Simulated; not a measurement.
Results of a calculation; reference values are marked as such.
Species: Mg. Configuration: [Ne] 3s2 (the NIST ground configuration). Code: a radial shooting solver on a logarithmic mesh with Libxc functionals. Model: scalar-relativistic Kohn-Sham, PW91, spin-polarised, spherical densities, finite nucleus; Fermi nuclear charge, rms radius 3.057 fm.

Unscreened Slater integrals over Kohn-Sham orbitals (eV). They are taken over the spin-up orbitals.

integral,value
"F0(3s,3s)",7.8318
"F0(3s,2p)",10.529
"G1(3s,2p)",0.55592
"F0(3s,2s)",10.514
"G0(3s,2s)",0.42935
"F0(2p,2p)",36.592
"F2(2p,2p)",16.508
"F0(2p,2s)",35.850
"G1(2p,2s)",21.525
"F0(2s,2s)",35.490

Cost: the calculation behind this needed 0.2 s of wall time on one thread (processor not recorded).
